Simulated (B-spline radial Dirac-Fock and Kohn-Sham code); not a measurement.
# Run log: Bk⁷⁺

ΔSCF core binding energies without Breit or QED terms, calculated with a B-spline atomic structure program. Keys: rel is the Hamiltonian (dirac, or spin-free x2c and nr, where L3 and M5 stand for the whole 2p and 3d shells), method is hf or an exchange,correlation pair (spin-unpolarised, also for the hole states), nuc the nuclear model, radius_factor scales its radius, rmax is the box in bohr, h the logarithmic mesh step, order the B-spline order, points the quadrature points per cell, c_factor scales the speed of light, and damp, ndamp, maxit and tol steer the iteration. The run stops when the commutator error falls below 10·tol·max(1, Z/10), or the numerical noise floor, and the energy has settled to about 1e-8 Ha; the virial ratio is −V/T.

Input (task.json):

```json
{"items": [{"Z": 97, "q": 7, "cfg": [[1, 0, 2], [2, 0, 2], [2, 1, 6], [3, 0, 2], [3, 1, 6], [3, 2, 10], [4, 0, 2], [4, 1, 6], [4, 2, 10], [4, 3, 14], [5, 0, 2], [5, 1, 6], [5, 2, 10], [5, 3, 4], [6, 0, 2], [6, 1, 6]], "A": 247, "rrms": 5.8153, "do": "settings", "holes": ["K", "L3", "M5"],
  "settings": [{"rel": "dirac", "method": "hf", "nuc": "sphere", "radius_factor": 1.0, "rmax": 25.0, "h": 0.3, "order": 9, "points": 10, "c_factor": 1.0, "maxit": 60, "damp": 0.5, "ndamp": 3, "tol": 1e-08}]}]}
```

Command: `python xray2_run.py task.json out`

Ground-state iterations:

```
iter   energy (Ha)        error
   1   -32151.93164614  4.60e+00
   2   -32169.31515243  5.88e-01
   3   -32172.65453426  1.68e-01
   4   -32172.94353015  5.86e-02
   5   -32172.97663020  2.21e-02
   6   -32172.98034337  5.04e-03
   7   -32172.98068762  4.27e-04
   8   -32172.98068950  1.07e-04
   9   -32172.98068960  2.12e-06
  10   -32172.98068960  2.98e-07
```

The ground state converged in 10 iterations, with total energy -32172.98069 Ha, virial ratio 1.79353 and highest orbital energy -109.99 eV. ΔSCF binding energies: K (1s) 132554.2 eV, L3 (2p3/2) 19623.4 eV, M5 (3d5/2) 4257.3 eV.
